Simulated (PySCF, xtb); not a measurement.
B(F)3(OH2) (BF₃H₂O), SMILES B(F)(F)F.O (of its parts, which are bonded in the computed structure), neutral, multiplicity 1.

GFN2-xTB (xtb 6.7.1) at its own geometry gives an orbital gap of 10.67 eV and a dipole moment of 5.40 D.

The structure is a stationary point at B3LYP-D3(BJ)/def2-SVP.

Q: What does CAM-B3LYP/def2-TZVP (PySCF) give? (An estimate is asked for; the answer gives what the named calculation found.)

A: gap 12.99 eV (levels -12.54 and 0.45 eV), dipole 4.45 D.
